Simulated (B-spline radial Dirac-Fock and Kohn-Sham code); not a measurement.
Z = 91 (protactinium), transition energy 521 keV. These are calculated numbers from a radial finite-basis atomic code; the model is a Dirac-Hartree-Slater potential of the neutral atom with a Latter tail (no hole, which puts coefficients of high multipoles low close above an edge), finite nucleus with surface currents. Subshells that would emit electrons below 1 keV are left out.

Q: A pure transition shows α(K) = 0.839, L1/L2 = 4.44 and L1/L3 = 6.28. What is its multipolarity?
A. E4
B. M4
C. E1
D. M1
E. E2
F. M3
G. E3
H. M2

A: F. For comparison, α(K), L1/L2, L1/L3 are E1 0.00978, 5.50, 9.87; E2 0.0259, 0.863, 3.09; E3 0.0642, 0.427, 2.25; E4 0.150, 0.306, 1.89; M1 0.165, 8.06, 201; M2 0.412, 6.11, 27.2; M4 1.69, 3.45, 2.65.
